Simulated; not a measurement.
A set of 12 reactions (group exchange), with CCSD(T)/CBS values in kJ/mol:

```
                                                                                                                                                   reaction      ΔE
                                                                                                   `C[S][Cd][SH]` + `C=C(N)N` → `C[S][Cd][NH2]` + `C=C(N)S`   112.5
                                                                                    `[F][SnH2][GeH3]` + `FC(F)(F)Cl` → `[F][SnH2][C](F)(F)F` + `[Cl][GeH3]`   -45.0
                                                                                            `[F][SnH2][GeH3]` + `CSC(C)N` → `[CH3][SnH2][GeH3]` + `CSC(N)F`    88.8
                                                                                                        `[F][SnH2][GeH3]` + CH₄ → `[CH3][SnH2][GeH3]` + H–F    71.2
                                                                                                    `C[SiH2]N[SiH2]F` + SiH₄ → `F[SiH2]N[SiH2][SiH3]` + CH₄     3.5
`C[O][Hf]1234([NH2])([N](C)C)[C@H]5[C@@H]1[C@@H]2[C@@H]3[C@H]54` + `C=C(N)Cl` → `C[O][Hf]1234([Cl])([N](C)C)[C@H]5[C@@H]1[C@@H]2[C@@H]3[C@H]54` + `C=C(N)N`  -141.1
                                                                                                                `C=C(C)CBr` + `CBF` → `C=C(C)B(C)F` + `CBr`   -38.3
                                                                                 `[F][SnH2][GeH3]` + `Cl[SiH](Cl)Cl` → `Cl[Si](Cl)(Cl)[GeH3]` + `[F][SnH3]`    32.9
                                                                                        `[F][SnH2][GeH3]` + `C=CCCO` → `C=C[CH2][SnH2][F]` + `O[CH2][GeH3]`    52.5
                                                                                            `[F][SnH2][GeH3]` + `C[SiH2]F` → `F[SiH2][CH2][SnH2][F]` + GeH₄    44.3
                                                                                                          `C[SiH2]N[SiH2]F` + BH₃ → `B[SiH2]N[SiH2]F` + CH₄    23.9
                                                                            `[F][SnH2][GeH3]` + `C=CCOC(F)(F)F` → `[F][SnH2][O]C(F)(F)F` + `C=C[CH2][GeH3]`   -65.8
```

Calculated with an electronic-structure code (gas phase, PBE0-D4/def2-TZVP geometries, no zero-point term in ΔE). CCSD(T)/CBS is the MP2 limit (def2-TZVPP, def2-QZVPP) plus CCSD(T) − MP2 in def2-TZVPP, frozen cores. This one scheme is used for every species. Functionals use def2-TZVPP. B3LYP here is the variant with VWN-RPA as its local correlation; programs differ in this. def2 core potentials past Kr. For Br, Cd, Ge, Hf, Sn outer-core shells are correlated without core-valence functions, which leaves a few kJ/mol of doubt a bond. Scalar relativity is left out up to krypton. Each species was taken in one conformer, which may not be the lowest.

Question: Give the mean, mean absolute and largest difference (level minus CCSD(T)/CBS, kJ/mol) for: PBE-D4, B3LYP-D4, ωB97M-V, B2PLYP, PBE, r2SCAN, B3LYP, SCS-MP2/def2-TZVPP, CCSD/def2-TZVPP, CCSD(T)/def2-TZVPP, HF/def2-QZVPP, SCS-MP2/def2-QZVPP, MP2/CBS(def2), CCSD/CBS(def2). (Estimate.)

Answer: the program gave:
| level | mean | mean absolute | largest |
| --- | --- | --- | --- |
| PBE-D4 | -0.3 | 8.3 | -17.3 |
| B3LYP-D4 | 1.7 | 5.1 | 16.3 |
| ωB97M-V | 1.2 | 4.7 | 9.7 |
| B2PLYP | 1.5 | 3.5 | 14.3 |
| PBE | 1.1 | 8.6 | -15.4 |
| r2SCAN | 1.1 | 6.6 | 17.8 |
| B3LYP | 4.0 | 6.4 | 23.1 |
| SCS-MP2/def2-TZVPP | -1.5 | 4.5 | 7.9 |
| CCSD/def2-TZVPP | -1.3 | 2.8 | -7.6 |
| CCSD(T)/def2-TZVPP | -2.7 | 2.9 | -8.2 |
| HF/def2-QZVPP | 7.0 | 14.0 | 31.6 |
| SCS-MP2/def2-QZVPP | 0.1 | 4.6 | 8.8 |
| MP2/CBS(def2) | -0.3 | 3.9 | -8.9 |
| CCSD/CBS(def2) | 1.4 | 2.1 | 5.3 |

The largest T1 diagnostic in the set is 0.014, for `[F][SnH2][C](F)(F)F` (customary mark 0.02).

CCSD(T)/CBS is a level of theory with its own doubt, and the functionals carry their triple-zeta basis error, so these figures describe this set and don't rank the functionals.

Wall-clock times of runs on species here (2 to 28 atoms): PBE0-D4/def2-TZVPP single point (37 runs), 0.15 to 7 s each on 2 to 11 threads, plus one NVIDIA H100 GPU for 3 of the runs; B3LYP-D4/def2-TZVPP single point (37 runs), 0.25 to 9.5 s each on 2 to 11 threads, plus one NVIDIA H100 GPU for 3 of the runs; wB97M-V/def2-TZVPP single point (37 runs), 0.55 to 21 s each on 2 to 11 threads, plus one NVIDIA H100 GPU for 3 of the runs; CCSD(T)/def2-QZVPP single point (7 runs), 0.75 to 33 s each on 2 threads, plus one NVIDIA H100 GPU for 2 of the runs; PBE0-D4/def2-TZVP relaxation (37 runs), 0.76 s to 2.4 min each on 2 to 11 threads, plus one NVIDIA H100 GPU for 6 of the runs; PBE0-D4/def2-TZVP vibrational analysis (28 runs), 1.2 s to 4.3 min each on 2 to 4 threads, plus one NVIDIA H100 GPU for one of the runs. They ran on various AMD EPYC, Arm Neoverse and Intel Xeon processors (where recorded). Some hosts and some GPUs were shared with other jobs. The program was a development build.
